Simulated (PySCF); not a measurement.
Isomers of C4H7FO2Si.

All values: CAM-B3LYP/def2-SVPD (PySCF) at GFN2-xTB geometries, gas phase, one conformer each. Core orbitals are frozen in the response; Δα² is half the sum of the squared differences of the principal polarisabilities.

(1) Rank by HOMO energy, lowest first.
A. `[CH3:1][O:2][C:3]1=[CH:4][O:5][Si@H:6]([F:7])[CH2:8]1` with C1–O2–C3–C4 1°
B. `[O:1]=[C:2]([OH:3])[SiH2:4]/[CH:5]=[CH:6]\[CH2:7][F:8]` with O1–C2–O3–H 0°, O1–C2–Si4–C5 0°, C2–Si4–C5–C6 180°, C5–C6–C7–F8 0°
C. `[CH3:1][C:2]1=[C:3]([F:4])[CH2:5][O:6][SiH2:7][O:8]1` with C2–C3–C5–O6 19°, C3–C5–O6–Si7 -30°, C5–O6–Si7–O8 22°, O6–Si7–O8–C2 0°
D. `[CH3:1][O:2][C@@:3]1([F:4])[SiH2:5][C@H:6]1[CH:7]=[O:8]` with C1–O2–C3–F4 65°, Si5–C6–C7–O8 30°
E. `[O:1]=[C:2]1[CH2:3][O:4][C@@H:5]([CH2:6][F:7])[SiH2:8]1` with O4–C5–C6–F7 86°, O1–C2–C3–O4 -163°, C2–C3–O4–C5 -43°, C3–O4–C5–C6 -78°, O4–C5–Si8–C2 -26°
F. `[O:1]=[C:2]([OH:3])[C@@H:4]1[CH2:5][SiH2:6][C@@H:7]1[F:8]` with O1–C2–O3–H -4°, O1–C2–C4–C5 -129°, C2–C4–C5–Si6 -95°, C4–C5–Si6–C7 -16°, C5–Si6–C7–F8 134°, C2–C4–C7–Si6 96°

(2) Rank by polarisability anisotropy Δα, lowest first.
A. `[O:1]=[C:2]([O:3][CH:4]1[CH2:5][CH2:6]1)[SiH2:7][F:8]` with O1–C2–O3–C4 0°, C2–O3–C4–C5 146°, O1–C2–Si7–F8 172°
B. `[O:1]=[C:2]([OH:3])[SiH2:4]/[CH:5]=[CH:6]\[CH2:7][F:8]` with O1–C2–O3–H 0°, O1–C2–Si4–C5 0°, C2–Si4–C5–C6 180°, C5–C6–C7–F8 0°
C. `[CH3:1][O:2][C@@:3]1([F:4])[SiH2:5][C@@H:6]1[CH:7]=[O:8]` with C1–O2–C3–F4 64°, Si5–C6–C7–O8 124°
D. `[O:1]=[C:2]1[CH2:3][O:4][C@@H:5]([CH2:6][F:7])[SiH2:8]1` with O4–C5–C6–F7 86°, O1–C2–C3–O4 -163°, C2–C3–O4–C5 -43°, C3–O4–C5–C6 -78°, O4–C5–Si8–C2 -26°
E. `[CH3:1][C:2]1=[C:3]([O:4][SiH2:5][OH:6])[C@H:7]1[F:8]` with C2–C3–O4–Si5 165°, C3–O4–Si5–O6 -16°, O4–Si5–O6–H -23°
F. `[O:1]=[C:2]([OH:3])[C@:4]1([CH2:5][F:6])[CH2:7][SiH2:8]1` with O1–C2–O3–H 0°, O1–C2–C4–C5 170°, C2–C4–C5–F6 161°

(3) Rank by mean static polarisability, lowest first.
A. `[CH3:1][O:2][C:3]1=[CH:4][O:5][Si@H:6]([F:7])[CH2:8]1` with C1–O2–C3–C4 1°
B. `[CH3:1][O:2][C@@:3]1([F:4])[SiH2:5][C@@H:6]1[CH:7]=[O:8]` with C1–O2–C3–F4 64°, Si5–C6–C7–O8 124°
C. `[CH3:1][O:2][C@@:3]1([F:4])[SiH2:5][C@H:6]1[CH:7]=[O:8]` with C1–O2–C3–F4 65°, Si5–C6–C7–O8 30°
D. `[CH2:1]=[CH:2][CH2:3][O:4][C:5](=[O:6])[SiH2:7][F:8]` with C1–C2–C3–O4 126°, C2–C3–O4–C5 -85°, C3–O4–C5–O6 0°, O4–C5–Si7–F8 55°
E. `[O:1]=[C:2]([O:3][CH:4]1[CH2:5][CH2:6]1)[SiH2:7][F:8]` with O1–C2–O3–C4 0°, C2–O3–C4–C5 146°, O1–C2–Si7–F8 172°

Results:

(1) F (-9.45 eV), B (-9.19 eV), D (-8.58 eV), E (-8.11 eV), C (-7.92 eV), A (-7.56 eV).

(2) D (2.65 Å³), F (2.94 Å³), C (3.19 Å³), A (4.07 Å³), E (4.70 Å³), B (6.31 Å³).

(3) A (11.03 Å³), E (11.54 Å³), D (11.76 Å³), C (12.15 Å³), B (12.37 Å³).

All values together:

| SMILES | μ (D) | HOMO (eV) | LUMO (eV) | α (Å³) | Δα (Å³) |
| --- | --- | --- | --- | --- | --- |
| C=CCOC(=O)[SiH2]F | 1.82 | -9.16 | -0.09 | 11.76 | 4.18 |
| O=C(O)[SiH2]/C=C\CF | 2.11 | -9.19 | 0.22 | 12.32 | 6.31 |
| COC1=CO[Si@H](F)C1 | 2.39 | -7.56 | 1.21 | 11.03 | 4.14 |
| CO[C@@]1(F)[SiH2][C@H]1C=O | 2.05 | -8.58 | -0.23 | 12.15 | 2.94 |
| O=C(OC1CC1)[SiH2]F | 0.99 | -9.48 | 0.28 | 11.54 | 4.07 |
| O=C(O)[C@]1(CF)C[SiH2]1 | 0.55 | -8.64 | 0.20 | 12.08 | 2.94 |
| O=CO[Si@H](F)C1CC1 | 1.17 | -10.06 | 0.77 | 10.86 | 2.47 |
| CC1=C(O[SiH2]O)[C@H]1F | 1.97 | -8.63 | 0.92 | 11.53 | 4.70 |
| CC1=C(F)CO[SiH2]O1 | 0.79 | -7.92 | 0.99 | 11.09 | 3.35 |
| CO[C@@]1(F)[SiH2][C@@H]1C=O | 3.10 | -8.55 | -0.21 | 12.37 | 3.19 |
| O=C1CO[C@@H](CF)[SiH2]1 | 3.49 | -8.11 | -0.32 | 11.56 | 2.65 |
| O=C(O)[C@@H]1C[SiH2][C@@H]1F | 3.11 | -9.45 | 0.56 | 11.46 | 3.06 |

Conformers: `[CH2:1]=[CH:2][CH2:3][O:4][C:5](=[O:6])[SiH2:7][F:8]` with C1–C2–C3–O4 126°, C2–C3–O4–C5 -85°, C3–O4–C5–O6 0°, O4–C5–Si7–F8 55°; `[O:1]=[C:2]([OH:3])[SiH2:4]/[CH:5]=[CH:6]\[CH2:7][F:8]` with O1–C2–O3–H 0°, O1–C2–Si4–C5 0°, C2–Si4–C5–C6 180°, C5–C6–C7–F8 0°; `[CH3:1][O:2][C:3]1=[CH:4][O:5][Si@H:6]([F:7])[CH2:8]1` with C1–O2–C3–C4 1°; `[CH3:1][O:2][C@@:3]1([F:4])[SiH2:5][C@H:6]1[CH:7]=[O:8]` with C1–O2–C3–F4 65°, Si5–C6–C7–O8 30°; `[O:1]=[C:2]([O:3][CH:4]1[CH2:5][CH2:6]1)[SiH2:7][F:8]` with O1–C2–O3–C4 0°, C2–O3–C4–C5 146°, O1–C2–Si7–F8 172°; `[O:1]=[C:2]([OH:3])[C@:4]1([CH2:5][F:6])[CH2:7][SiH2:8]1` with O1–C2–O3–H 0°, O1–C2–C4–C5 170°, C2–C4–C5–F6 161°; `[O:1]=[CH:2][O:3][Si@H:4]([F:5])[CH:6]1[CH2:7][CH2:8]1` with O1–C2–O3–Si4 1°, C2–O3–Si4–F5 179°, O3–Si4–C6–C7 169°; `[CH3:1][C:2]1=[C:3]([O:4][SiH2:5][OH:6])[C@H:7]1[F:8]` with C2–C3–O4–Si5 165°, C3–O4–Si5–O6 -16°, O4–Si5–O6–H -23°; `[CH3:1][C:2]1=[C:3]([F:4])[CH2:5][O:6][SiH2:7][O:8]1` with C2–C3–C5–O6 19°, C3–C5–O6–Si7 -30°, C5–O6–Si7–O8 22°, O6–Si7–O8–C2 0°; `[CH3:1][O:2][C@@:3]1([F:4])[SiH2:5][C@@H:6]1[CH:7]=[O:8]` with C1–O2–C3–F4 64°, Si5–C6–C7–O8 124°; `[O:1]=[C:2]1[CH2:3][O:4][C@@H:5]([CH2:6][F:7])[SiH2:8]1` with O4–C5–C6–F7 86°, O1–C2–C3–O4 -163°, C2–C3–O4–C5 -43°, C3–O4–C5–C6 -78°, O4–C5–Si8–C2 -26°; `[O:1]=[C:2]([OH:3])[C@@H:4]1[CH2:5][SiH2:6][C@@H:7]1[F:8]` with O1–C2–O3–H -4°, O1–C2–C4–C5 -129°, C2–C4–C5–Si6 -95°, C4–C5–Si6–C7 -16°, C5–Si6–C7–F8 134°, C2–C4–C7–Si6 96°.

Time and hardware: 12 timed runs behind this (TDDFT CAM-B3LYP/def2-SVPD; inputs of 15 atoms) needed 51 s to 2.6 min of wall time each (median 77 s), on one thread of various AMD EPYC, Arm Neoverse and Intel Xeon processors. The hosts were shared with other jobs, which can slow a run.
